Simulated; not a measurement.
The cluster NbC₈⁺. The state is a singlet with charge 1. Geometry PBE-D4/def2-SVP.

Cartesian coordinates in Å:
```
Nb 2.3366 2.3835 0.5834
C 2.7525 2.1545 -1.2398
C -2.7820 -2.4642 0.4117
C -0.9163 -0.6715 0.5533
C 0.0096 0.2163 0.6169
C -1.8506 -1.5695 0.4822
C 3.2342 2.1942 -2.4704
C 0.9519 1.1314 0.7147
C -3.7358 -3.3746 0.3481
```

In the def2 sets Nb takes a core potential; there is no spin–orbit coupling. LC-ωPBE has ω = 0.4 bohr⁻¹. The restricted singlet is unstable towards broken spin symmetry in Hartree–Fock (as tested in another run); at revPBE-D4/def2-TZVP, r2SCAN-D4/def2-TZVP, PBE0-D4/def2-SVP, LC-ωPBE/def2-TZVP and others this wasn't settled. No other spin state of charge 1 was run. Another isomer (singlet) lies 2.89 eV lower at PBE0-D4/def2-TZVP; other spin states weren't run for this one.

Problem. Estimate the orbital energies around the gap (eV) with revPBE-D4/def2-TZVP, r2SCAN-D4/def2-TZVP, PBE0-D4/def2-SVP, LC-ωPBE/def2-TZVP, ωB97X-V/def2-TZVP.

Solution. 
| orbital | revPBE-D4/def2-TZVP | r2SCAN-D4/def2-TZVP | PBE0-D4/def2-SVP | LC-ωPBE/def2-TZVP | ωB97X-V/def2-TZVP |
| --- | --- | --- | --- | --- | --- |
| HOMO−13 | -20.96 | -21.79 | -23.17 | -26.22 | -25.91 |
| HOMO−12 | -19.32 | -20.02 | -21.47 | -24.35 | -24.04 |
| HOMO−11 | -15.22 | -15.76 | -16.85 | -19.70 | -19.34 |
| HOMO−10 | -14.97 | -15.49 | -16.63 | -19.40 | -19.02 |
| HOMO−9 | -14.16 | -14.55 | -15.71 | -18.85 | -18.33 |
| HOMO−8 | -14.13 | -14.53 | -15.71 | -18.77 | -18.28 |
| HOMO−7 | -12.84 | -13.16 | -14.18 | -16.92 | -16.49 |
| HOMO−6 | -12.73 | -13.04 | -14.01 | -16.61 | -16.20 |
| HOMO−5 | -12.10 | -12.33 | -13.14 | -15.54 | -15.17 |
| HOMO−4 | -11.81 | -12.07 | -12.95 | -15.46 | -15.10 |
| HOMO−3 | -11.00 | -11.21 | -12.34 | -15.36 | -14.99 |
| HOMO−2 | -10.75 | -11.11 | -12.12 | -14.99 | -14.63 |
| HOMO−1 | -10.67 | -11.07 | -11.89 | -13.94 | -13.59 |
| HOMO | -10.43 | -10.62 | -11.25 | -13.24 | -12.90 |
| LUMO | -9.57 | -9.44 | -8.89 | -7.11 | -7.08 |
| LUMO+1 | -9.32 | -9.36 | -8.77 | -6.93 | -6.88 |
| LUMO+2 | -9.10 | -9.11 | -8.63 | -6.30 | -6.41 |
| LUMO+3 | -9.01 | -9.05 | -8.47 | -6.25 | -6.32 |
| LUMO+4 | -7.51 | -7.43 | -6.94 | -5.02 | -5.07 |
| LUMO+5 | -7.08 | -6.97 | -6.34 | -4.22 | -4.29 |

Wall time of the runs with 9 atoms in the input: PBE0-D4/def2-SVP single point, 1.6 s; revPBE-D4/def2-TZVP single point, 2.7 s; r2SCAN-D4/def2-TZVP single point, 4.5 s; LC-wPBE/def2-TZVP single point, 8.5 s; wB97X-V/def2-TZVP single point, 28 s. They ran on 4 threads of Intel Xeon at 2.6 GHz. Launch command: `dft run in.yaml --threads 4 --pin off --events-out ev --progress --plain --max-ram 4787MiB`. This isn't a like-for-like benchmark. The hosts were shared with other jobs. The program was a development build.
